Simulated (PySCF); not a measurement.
ClSi (SMILES [Si]Cl), doublet, geometry from GFN2-xTB; PBE/aug-cc-pVDZ, IEF-PCM(methanol) run with PySCF.

Here is a job for PySCF.
```python
from pyscf import gto, scf, dft, solvent

mol = gto.M(
    atom='''
Si   -0.00000000   -0.00000000   -1.16386787
Cl    0.00000000    0.00000000    0.95847942
''',
    basis='aug-cc-pvdz',
    spin=1,
    verbose=4,
)

mf = dft.UKS(mol)
mf.xc = 'pbe'
mf = mf.PCM()
mf.with_solvent.method = 'IEF-PCM'
mf.with_solvent.eps = 32.613
mf.with_solvent.r_probe = 0.5
mf.kernel()
```

It wrote (shortened):

```
PySCF version 2.14.0

[INPUT] verbose = 4
[INPUT] num. atoms = 2
[INPUT] num. electrons = 31
[INPUT] charge = 0
[INPUT] spin (= nelec alpha-beta = 2S) = 1
[INPUT] symmetry False subgroup None
[INPUT] Mole.unit = angstrom
[INPUT] Symbol           X                Y                Z      unit          X                Y                Z       unit  Magmom
[INPUT]  1 Si     0.000000000000   0.000000000000  -1.163867870000 AA    0.000000000000   0.000000000000  -2.199391519481 Bohr   0.0
[INPUT]  2 Cl     0.000000000000   0.000000000000   0.958479420000 AA    0.000000000000   0.000000000000   1.811263599832 Bohr   0.0

nuclear repulsion = 59.34192617409
number of shells = 16
number of NR pGTOs = 100
number of NR cGTOs = 54
basis = aug-cc-pvdz
ecp = {}

******** <class 'pyscf.solvent._attach_solvent.PCMUKS'> ********
method = PCMUKS
initial guess = minao
damping factor = 0
level_shift factor = 0
DIIS = <class 'pyscf.scf.diis.CDIIS'>
diis_start_cycle = 1
diis_space = 8
diis_damp = 0
SCF conv_tol = 1e-09
SCF conv_tol_grad = None
SCF max_cycles = 50
direct_scf = True
direct_scf_tol = 1e-13
number electrons alpha = 16  beta = 15
XC library pyscf.dft.libxc version 7.1.2
    S. Lehtola, C. Steigemann, M. J. T. Oliveira, and M. A. L. Marques,  SoftwareX 7, 1–5 (2018)
XC functionals = pbe
    J. P. Perdew, K. Burke, and M. Ernzerhof,  Phys. Rev. Lett. 77, 3865 (1996)
    J. P. Perdew, K. Burke, and M. Ernzerhof,  Phys. Rev. Lett. 78, 1396 (1997)
    J. P. Perdew, K. Burke, and M. Ernzerhof,  Phys. Rev. Lett. 77, 3865 (1996)
    J. P. Perdew, K. Burke, and M. Ernzerhof,  Phys. Rev. Lett. 78, 1396 (1997)
radial grids:
    Treutler-Ahlrichs [JCP 102, 346 (1995); DOI:10.1063/1.469408] (M4) radial grids

becke partition: Becke, JCP 88, 2547 (1988); DOI:10.1063/1.454033
pruning grids: <function nwchem_prune>
grids dens level: 3
symmetrized grids: False
atomic radii adjust function: <function treutler_atomic_radii_adjust>
small_rho_cutoff = 0
******** <class 'pyscf.solvent.pcm.PCM'> (In testing) ********

WARN: PCM is an experimental feature. It is still in testing.
Features and APIs may be changed in the future.

lebedev_order = 29 (302 grids per sphere)
eps = 32.613
frozen = False
Set gradient conv threshold to 3.16228e-05
tot grids = 38064
PCM E_diel = -3.67488119665823e-06
Solvent Energy = -3.67488119665823e-06
init E= -749.366681800531

PCM E_diel = -0.00324120321782439
Solvent Energy = -0.00324120321782439
cycle= 1 E= -749.312522983115  delta_E= 0.0542  |g|= 0.178  |ddm|= 0.869
PCM E_diel = -0.00809323744832833
Solvent Energy = -0.00809323744832833
cycle= 2 E= -749.18873138539  delta_E= 0.124  |g|= 0.455  |ddm|= 0.633
PCM E_diel = -0.00106881037831536
Solvent Energy = -0.00106881037831536
cycle= 3 E= -749.336704475502  delta_E= -0.148  |g|= 0.0122  |ddm|= 0.441
PCM E_diel = -0.000894708763607646
Solvent Energy = -0.000894708763607646
cycle= 4 E= -749.336803189462  delta_E= -9.87e-05  |g|= 0.00714  |ddm|= 0.0213
PCM E_diel = -0.000943605671778708
Solvent Energy = -0.000943605671778708
cycle= 5 E= -749.336837304855  delta_E= -3.41e-05  |g|= 0.0018  |ddm|= 0.00661
PCM E_diel = -0.000949570327698474
Solvent Energy = -0.000949570327698474
cycle= 6 E= -749.336839883005  delta_E= -2.58e-06  |g|= 0.000489  |ddm|= 0.00293
PCM E_diel = -0.000948006740436337
Solvent Energy = -0.000948006740436337
cycle= 7 E= -749.336840131889  delta_E= -2.49e-07  |g|= 0.000102  |ddm|= 0.000846
PCM E_diel = -0.000947283572242812
Solvent Energy = -0.000947283572242812
cycle= 8 E= -749.336840143979  delta_E= -1.21e-08  |g|= 1.07e-05  |ddm|= 0.000175
PCM E_diel = -0.000947265515290318
Solvent Energy = -0.000947265515290318
cycle= 9 E= -749.336840144309  delta_E= -3.3e-10  |g|= 3.3e-06  |ddm|= 4.24e-05
PCM E_diel = -0.000947358451112004
Solvent Energy = -0.000947358451112004
Extra cycle  E= -749.336840144295  delta_E= 1.42e-11  |g|= 6.29e-06  |ddm|= 1.65e-05
converged SCF energy = -749.336840144295  <S^2> = 0.75456486  2S+1 = 2.0045597
```
